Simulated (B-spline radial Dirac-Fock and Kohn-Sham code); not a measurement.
Level of theory: Dirac-Fock densities; an atomic code on a B-spline grid.

**Question.** This computed X-ray form factor belongs to an atom or ion in its tabulated ground configuration. Which?

```
sin θ/λ (Å⁻¹)      f₀
         0.04  29.995
         0.07  29.986
         0.11  29.966
          0.3  29.746
         0.65  28.839
         0.84  28.105
         1.08  26.978
         1.81  22.714
         5.02   8.366
```

**Answer.** Mt⁷⁹⁺, with 30 electrons in [Ar] 3d10 4s2. f₀ tends to the number of electrons as s goes to zero, which the first rows give only roughly, and the rate of fall reflects the nuclear charge, 109.

**Question.** This computed X-ray form factor belongs to an atom or ion in its tabulated ground configuration. Which?

```
sin θ/λ (Å⁻¹)      f₀
         0.04  47.970
         0.07  47.907
         0.22  47.092
         0.36  45.627
         0.45  44.372
         0.57  42.384
         1.16  30.408
         2.95  13.171
         3.74  10.196
```

**Answer.** Pu⁴⁶⁺, with 48 electrons in [Kr] 4d10 4f2. f₀ tends to the number of electrons as s goes to zero, which the first rows give only roughly, and the rate of fall reflects the nuclear charge, 94.

**Question.** This computed X-ray form factor belongs to an atom or ion in its tabulated ground configuration. Which?

| sin θ/λ (Å⁻¹) | f₀ |
| --- | --- |
| 0.15 | 18.305 |
| 0.26 | 17.035 |
| 0.39 | 15.036 |
| 0.57 | 12.104 |
| 0.7 | 10.274 |
| 0.85 | 8.649 |
| 1.52 | 5.514 |
| 4.03 | 1.408 |
| 4.9 | 1.159 |

**Answer.** Zn¹¹⁺, with 19 electrons in [Ar] 3d1. f₀ tends to the number of electrons as s goes to zero, which the first rows give only roughly, and the rate of fall reflects the nuclear charge, 30.

**Question.** This computed X-ray form factor belongs to an atom or ion in its tabulated ground configuration. Which?

```tsv
sin θ/λ (Å⁻¹)	f₀
0.2	17.881
0.3	17.735
0.4	17.532
1	15.371
1.1	14.900
1.2	14.413
2	10.520
3	7.260
3.5	6.356
```

**Answer.** Lu⁵³⁺, with 18 electrons in [Ne] 3s2 3p6. f₀ tends to the number of electrons as s goes to zero, which the first rows give only roughly, and the rate of fall reflects the nuclear charge, 71.
